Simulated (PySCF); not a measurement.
Cl₃FTi, SMILES [F][Ti]([Cl])([Cl])[Cl], multiplicity 1. Heavy atoms are numbered as in [F:1][Ti:2]([Cl:3])([Cl:4])[Cl:5].

Geometry optimised at ωB97X-D3(BJ)/def2-SVP. The spin state was assumed, not searched.

The numbers are results of PySCF with PBE/def2-TZVP, not measurements.

ESP charges are fitted to the potential on shells at 1.4 to 2.0 van der Waals radii. Atomic charges (e), one atom of each kind:

```csv
atom,Mulliken,meta-Löwdin,ESP fit,IAO,Löwdin
F1,-0.33,(withheld),-0.12,-0.34,-0.08
Ti2,1.10,(withheld),0.33,1.15,-0.59
Cl3,-0.26,(withheld),-0.07,-0.27,0.22
```

What belongs in the gaps? (An estimate is asked for; the answer gives what the named calculation found.)


- F1, meta-Löwdin: -0.34
- Ti2, meta-Löwdin: 1.14
- Cl3, meta-Löwdin: -0.27
